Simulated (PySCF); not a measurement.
# Radial density of Th⁷⁴⁺ (thorium, charge +74)

B97-3, [Ne] 3s2 3p4, high-spin 3P determinant. Computed with PySCF 2.14 in an even-tempered Gaussian basis (16 s from 24 bohr⁻², ratio 2.5; 10 p from 31 bohr⁻², ratio 2.5; 4 d from 120 bohr⁻², ratio 2.7; 4 f from 190 bohr⁻², ratio 2.7), with the non-relativistic Hamiltonian (point nucleus).

```csv
r (bohr),4πr²ρ (e/bohr),4πr²(ρα − ρβ)
0.000271,0.4620,0.0000
0.000456,1.264,0.0000
0.000767,3.382,0.0000
0.00129,8.710,0.0003
0.00217,21.03,0.0023
0.00365,45.63,0.0165
0.00614,82.79,0.1060
0.0103,113.1,0.5779
0.0174,108.7,2.3678
0.0292,111.6,5.7205
0.0491,143.2,3.9357
0.0826,70.47,1.3077
0.139,53.56,16.5019
0.234,14.22,4.3507
0.393,0.1556,0.0399
```

A non-relativistic calculation at this Z misses sizeable relativistic shifts. Spin-orbit coupling is strong in this species (close to jj coupling), so the high-spin LS determinant is a model state, not a physical level.
